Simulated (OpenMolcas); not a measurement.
## Pa3+: ligand-field states by method

Pa3+ with 6 ligands (bromide) in trigonal antiprismatic coordination (D3d) at 2.95 Å, a polar angle of 54.2° against the regular 54.74°. A charge of +0.5 e stands 2.8 Å behind each ligand. Ligand basis ANO-RCC-VDZP.
```
Pa    0.0000    0.0000    0.0000
Br    0.0000    2.3923    1.7261
Br   -2.0718   -1.1961    1.7261
Br    2.0718   -1.1961    1.7261
Br    0.0000   -2.3923   -1.7261
Br    2.0718    1.1961   -1.7261
Br   -2.0718    1.1961   -1.7261
```

| Property | Result |
| --- | --- |
| Program | OpenMolcas |
| Basis | ANO-RCC-VTZP [9s8p6d4f2g1h] |
| Scalar Hamiltonian | DKH2, point nucleus |
| Active space | 2 electrons in 7 orbitals (5f) |
| State averaging | 2S+1 = 3 even, 21 roots; 2S+1 = 1 even, 28 roots kept (CI in the orbitals of an earlier block) |
| Spin-orbit coupling | state interaction with AMFI integrals over the reference wave functions |

I. CASSCF
II. SS-CASPT2, IPEA 0.25 Eh, imaginary shift 0.1 Eh (closed shells correlated: 6s 6p and the ligand valence shells)

Spin-free states (labels of D3, the rotations of D3d) in cm-1, each column counted from its own energy of the first state listed:

```csv
State,Degeneracy,I,II
3A2,1,0,0
3E,2,1,150
3A1,1,542,790
3E,2,567,660
3E,2,855,870
3E,2,917,1000
3A2,1,941,870
3E,2,4192,2950
3A2,1,4211,3040
3E,2,4605,2900
3A1,1,4611,3090
1E,2,4851,3970
3A2,1,5006,3140
1A2,1,5036,4070
1E,2,5043,4010
1A1,1,5213,4530
1A1,1,5303,4970
1E,2,5314,4930
1A1,1,13807,9340
1E,2,13831,9140
```

From I to II, I's first state of another spin (1E) moves from 4851 to 3970 cm-1, by about -880 cm-1.

With spin-orbit coupling the lowest J multiplet is 913 (I), 836 (II) cm-1 wide, a factor of 0.92 from I to II.

χT at 300 K: I 1.31, II 1.36 cm3 K/mol.

Roots that are degenerate in the reference are averaged as groups; the widest CASPT2 spread within a group is 290 cm-1 (the 2-fold group of multiplicity 1 near 13100 cm-1 above the lowest state of its run, II). Shifts and gaps below about the spread of the groups concerned are not significant. Over all roots computed the reference weight is 0.61 to 0.67 in II; the roots of lowest weight are the least certain, and an intruder state may touch them. Without dynamic correlation the ligand-field splitting of an f shell can come out too small, at times by half (holds for I). Splittings of an f shell from a small cluster at a set distance can be off by tens of per cent, mostly too small (holds for II). No measured value stands beside these numbers; the geometry is a model, was not optimised and need not be the one that this ion takes.

Timing: of two timed runs behind this (inputs of 7 atoms), the shorter took 2.5 min of wall time and the longer 26 min, on one thread of Arm Neoverse V2. Launch command: `OMP_NUM_THREADS=1 MOLCAS_MEM=2457 MOLCAS_PROJECT=a pymolcas a.inp > a.log`. The hosts were shared with other jobs.
